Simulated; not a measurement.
Values are calculated unless marked as measured or tabulated.
Task: The mean radii <r> (bohr) of the occupied orbitals of an atom or ion are listed with their occupations. Level of theory: scalar-relativistic Kohn-Sham, PBEsol, spin-polarised, spherical densities, finite nucleus; Fermi nuclear charge, rms radius of each element as measured or else 0.836 A^(1/3) + 0.57 fm (a radial shooting solver on a logarithmic mesh with Libxc functionals).

orbital  occ.      <r>
1s up       1  0.01554
1s down     1  0.01554
2s up       1  0.06527
2s down     1  0.06527
2p up       3  0.05951
2p down     3  0.05951
3s up       1   0.1656
3s down     1   0.1655
3p up       3   0.1668
3p down     3   0.1667
3d up       5   0.1502
3d down     5   0.1502
4s up       1   0.3250

Name the element and its charge. Open shells, if any, are filled with parallel spins first.

Result: Z = 84, polonium, charge +55: Po55+ in [Ar] 3d10 4s1. The 1s radius gives Z: for a bare nucleus <r> = (2 gamma + 1)/(2Z) with gamma = sqrt(1 - (Z/c)^2), 0.01536 bohr for Z = 84, and screening makes it slightly larger (0.01554 here). The occupations add up to 29, and the charge is Z minus that.

The run behind this needed 0.16 s on one thread (processor not recorded).
